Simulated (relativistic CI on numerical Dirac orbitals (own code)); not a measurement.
## The 56-electron sequence from Os XXI to Pa XXXVI

Calculated at this level of theory: Dirac-Coulomb-Breit CI, orbitals from a KLI potential per configuration, a model potential for QED, unscaled Slater integrals (own radial code, finite nucleus).

CI space (outside the closed core [Kr] 4d10): 4f⁸5s², 4f¹⁰, 4f²5s²5p⁶, 5s²5p⁶6s², 4f⁹5s. The list is cut by size and lacks configurations that can hold low levels.

Energies above each ion's lowest level, in cm⁻¹. Levels are followed by their leading LS label, which can pass from one level to another where the coupling changes.

```
      Ion  4f¹⁰ ⁵I8  4f¹⁰ ⁵I7  4f¹⁰ ⁵S2  4f¹⁰ ⁵G6  4f¹⁰ ⁵F3
   Os XXI       0.0   19035.1   41714.3   54272.8   56223.1
  Ir XXII       0.0   21373.2   58313.7   57220.7   60013.7
 Pt XXIII       0.0   23907.0   61943.2   60365.1   63979.9
  Au XXIV       0.0   26647.0   65734.9   63737.8   68132.8
   Hg XXV       0.0   29603.4   69691.2   67369.5   72483.6
  Tl XXVI       0.0   32786.5   73811.8   71287.5   77043.4
 Pb XXVII       0.0   36206.9   78093.8   75514.5   81823.5
Bi XXVIII       0.0   39874.8   82530.2   80066.8   86835.3
   At XXX       0.0   47994.7   91810.9   90181.5   97600.1
  Rn XXXI       0.0   52467.9   96611.3   95750.2  103376.5
 Fr XXXII       0.0   57230.2  101476.5  101659.0  109430.7
Ra XXXIII         ?         ?         ?         ?         ?
 Ac XXXIV       0.0   67664.7  111245.7  114496.0  122420.1
  Th XXXV       0.0   73358.6  116073.2  121426.5  129379.2
 Pa XXXVI       0.0   79383.8  120822.2  128701.1  136662.8
```

Problem. Fill in the row of Ra XXXIII.

Solution. 4f¹⁰ ⁵I8 0.0, 4f¹⁰ ⁵I7 62292.3, 4f¹⁰ ⁵S2 106368.1, 4f¹⁰ ⁵G6 107907.7, 4f¹⁰ ⁵F3 115774.8 (cm⁻¹).

The lowest level keeps the configuration 4f¹⁰ and J = 8 throughout.

Time and hardware: 15 timed runs behind this took 0.49 to 0.53 s of wall time each (median 0.51 s), on one thread (processor not recorded).
